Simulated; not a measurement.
# One molecule, several partners

HF beside different partners, each pair relaxed from a docking trial to one local arrangement, named by its closest contact against the van der Waals radii; a more strongly bound one may exist. Pairs that react, share a proton or have a doubtful reference are left out. Counterpoise interaction energies from the frozen fragments; negative means bound. Gas-phase electronic energies, without zero-point energy, by CCSD(T) at an estimated basis limit (MP2 extrapolated from triple and quadruple zeta, plus CCSD(T) − MP2 in triple zeta); the program, def2-TZVPPD and QZVPPD, frozen cores, core potentials past krypton, on PBE0-D4/def2-TZVP structures. Extrapolation: Hartree–Fock as exp(−7.88 √X), correlation as X^−2.97.

```csv
partner,"closest contact, atom of HF first (Å)",Hartree–Fock limit (kJ/mol),interaction energy (kJ/mol)
CH₂O₂ (SMILES OC=O),H···O 1.68,-32.0,?
C₃H₆ (SMILES C1CC1),H···C 2.13,-8.2,-19.5
CH₃F (SMILES CF),H···F 1.74,-19.4,-24.6
CH₃NO (SMILES NC=O),H···O 1.57,-51.2,-61.2
CH₂F₂ (SMILES FCF),H···F 1.84,-12.1,-17.4
SbH₃,H···H 1.88,-0.4,-8.3
```

What is the interaction energy with CH₂O₂ (SMILES OC=O)? (An estimate is asked for; the value comes from the calculation.)

By the calculation: -36.5 kJ/mol. It counts from the two fragments frozen as in the pair.

No T1 diagnostic of these runs exceeds 0.017. The filled d shells of Sb are correlated in sets not built for that, so values that involve them are less sure.

For scale, one of the runs: CCSD(T)/def2-TZVPPD, 270 basis functions, launched by `dft run in.yaml --threads 4 --pin off --events-out ev --progress --plain --max-ram 9574MiB`. Time: 110 s of wall clock on 4 CPU threads of an AMD EPYC 7B13; the host was shared. Peak host memory: 7.4 GiB.
